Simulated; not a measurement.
Someone meant to run B3LYP/def2-SVP on BiF2, charge +1, singlet, geometry from GFN2-xTB (such geometries of metal compounds can be far from the true shape) (core potentials on Bi).

Here is a job for the program.
Input:
```yaml
crystal:
  periodic: [false, false, false]
  atoms:
    - {symbol: Bi, position_ang: [0.21401065, 0.09550529, 0.08737795]}
    - {symbol: F, position_ang: [-1.10376564, 0.60339354, -1.25736162]}
    - {symbol: F, position_ang: [-0.86988811, -1.48416454, 0.45154277]}
basis:
  gaussian:
  orbitals: def2-SVP
hamiltonian:
  xc: b3lyp
total_charge: 1
```

Output, abridged:

```
Error: YAML parse error: error: line 8 column 11: `gaussian:` is empty; name the basis at `orbitals`, or remove the key
  --> <input>:8:11
   |
 6 |     - {symbol: F, position_ang: [-0.86988811, -1.48416454, 0.45154277]}
 7 | basis:
 8 |   gaussian:
   |           ^ `gaussian:` is empty; name the basis at `orbitals`, or remove the key
 9 |   orbitals: def2-SVP
10 | hamiltonian:
   |
```

What went wrong, and how is it mended?

The block under gaussian lost its indent. The program stops before any SCF cycle: `Error: YAML parse error: error: line 8 column 11: 'gaussian:' is empty; name the basis at 'orbitals', or remove the key`. Mend: indent orbitals under gaussian.
Input:
```diff
   gaussian:
-  orbitals: def2-SVP
+    orbitals: def2-SVP
 hamiltonian:
```
The mended run converges to -413.93673 Eh.
